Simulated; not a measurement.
A set of 12 reactions (group exchange), with CCSD(T)/CBS values in kJ/mol:

| reaction | ΔE |
| --- | --- |
| `C[CH](C)[SnH2][CH](C)C` + `CCO` → `C[CH](C)[SnH3]` + `CC(C)C(C)O` | -1.4 |
| `OC(O)[SeH]` + `[Cl][SnH2][Cl]` → `[Cl][SnH]([Cl])[SeH]` + `OCO` | -138.6 |
| `[OH][Sn][O][SiH3]` + `NCN[SiH3]` → `NC([SiH3])N[SiH3]` + `[OH][Sn][OH]` | 134.2 |
| `[CH3][AlH][CH]=N` + `O=C[Te][SiH3]` → `[CH3][AlH][Te][SiH3]` + `N=CC=O` | -142.8 |
| `CNC(C)O` + `NC[SiH2]N` → `CC(N)[SiH2]N` + `CC(N)O` | -38.5 |
| `F[B](F)[SnH3]` + `BrI` → `[SnH3][I]` + `FB(F)Br` | -228.4 |
| `FC(Cl)=C=C[SiH3]` + `F[SiH]1[O][GeH2]1` → `F[Si@H]1[O][Ge@H]1[SiH3]` + `C=C=C(F)Cl` | -19.7 |
| `O[SiH2][AlH][SiH3]` + `BCBCl` → `BC([SiH3])BCl` + `O[SiH2][AlH2]` | -21.7 |
| `COBCCl` + `CCCC` → `CCCCCCl` + `BOC` | 34.9 |
| `B[SiH](C)C` + `[SiH3]NC=S` → `C[SiH2]NC=S` + `B[SiH2]C` | -18.2 |
| `[SiH3]C[SiH2]Cl` + `C[CH2][AlH2]` → `C[CH2][AlH][SiH3]` + `C[SiH2]Cl` | -5.9 |
| `NB(O)[SiH2]F` + `CC` → `CCB(N)O` + `F[SiH3]` | -11.3 |

Calculated with an electronic-structure code (gas phase, PBE0-D4/def2-TZVP geometries, no zero-point term in ΔE). CCSD(T)/CBS is the MP2 limit (def2-TZVPP, def2-QZVPP) plus CCSD(T) − MP2 in def2-TZVPP, frozen cores. This one scheme is used for every species. Functionals use def2-TZVPP. B3LYP here is the variant with VWN-RPA as its local correlation; programs differ in this. Elements past krypton have def2 core potentials. For Br, Ge, I, Se, Sn, Te outer-core shells are correlated without core-valence functions, which leaves a few kJ/mol of doubt a bond. Scalar relativity is left out up to krypton. One conformer a species, not always the lowest.

**Question.** Give the mean, mean absolute and largest difference (level minus CCSD(T)/CBS, kJ/mol) for: r2SCAN-D4, ωB97X-V, ωB97M-V, PBE, r2SCAN, B3LYP, MP2/def2-TZVPP, SCS-MP2/def2-TZVPP, CCSD(T)/def2-TZVPP, HF/def2-QZVPP, MP2/def2-QZVPP, SCS-MP2/def2-QZVPP, HF/CBS(def2), MP2/CBS(def2). (Best estimate.)

**Answer.** The program gave:
```tsv
level	mean	mean absolute	largest
r2SCAN-D4	1.3	5.8	13.3
ωB97X-V	1.0	3.4	-10.3
ωB97M-V	0.4	3.6	-9.8
PBE	4.6	11.5	19.9
r2SCAN	1.6	6.0	13.6
B3LYP	5.9	7.7	16.4
MP2/def2-TZVPP	-1.8	5.4	-18.6
SCS-MP2/def2-TZVPP	0.7	5.0	9.5
CCSD(T)/def2-TZVPP	0.6	2.2	9.8
HF/def2-QZVPP	1.7	12.0	37.7
MP2/def2-QZVPP	-1.9	5.3	-16.9
SCS-MP2/def2-QZVPP	0.5	4.2	9.4
HF/CBS(def2)	1.7	12.0	37.9
MP2/CBS(def2)	-2.4	5.8	-17.4
```

The largest T1 diagnostic in the set is 0.018, for `[OH][Sn][OH]` (customary mark 0.02).

CCSD(T)/CBS is a level of theory with its own doubt, and the functionals carry their triple-zeta basis error, so these figures describe this set and don't rank the functionals.

Wall times of runs on species here (2 to 23 atoms): PBE0-D4/def2-TZVPP single point (48 runs), 0.5 to 8 s each on 2 to 6 threads, plus one NVIDIA H100 GPU for 4 of the runs; wB97X-V/def2-TZVPP single point (48 runs), 1.5 to 14 s each on 2 to 6 threads, plus one NVIDIA H100 GPU for 4 of the runs; MP2/def2-QZVPP single point (44 runs), 3.5 to 40 s each on 2 to 6 threads, plus one NVIDIA H100 GPU for 5 of the runs; PBE0-D4/def2-TZVP vibrational analysis (28 runs), 6.5 s to 3.5 min each on 2 to 4 threads. They ran on various AMD EPYC, Arm Neoverse and Intel Xeon processors (where recorded). Some hosts and some GPUs were shared with other jobs. The program was a development build.
